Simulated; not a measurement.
`C[SiH2]C=C(F)F`, charge 0, multiplicity 1.

Task: Give a relaxed structure at PBE0-D4/def2-TZVP. (An estimate is asked.)

Result: the program gave:
Z-matrix (Å, degrees):
```
C
Si 1 1.868
H 1 1.092 2 110.9
H 1 1.092 2 110.6 3 -120.1
H 1 1.093 2 110.6 3 120.2
C 2 1.862 1 112.0 3 59.7
H 2 1.487 1 110.6 3 -58.9
H 2 1.488 1 109.7 3 -178.2
C 6 1.318 2 123.5 1 60.1
H 6 1.084 2 121.3 1 -119.9
F 9 1.314 6 126.2 2 -179.9
F 9 1.317 6 124.9 2 0.2
```
This is one stationary point; other conformers may exist.

Wall-clock time of a run on this molecule (12 atoms): PBE0-D4/def2-TZVP relaxation, 45 s. It ran on 4 threads of Arm Neoverse N1. The host was shared, and the program was a development build.
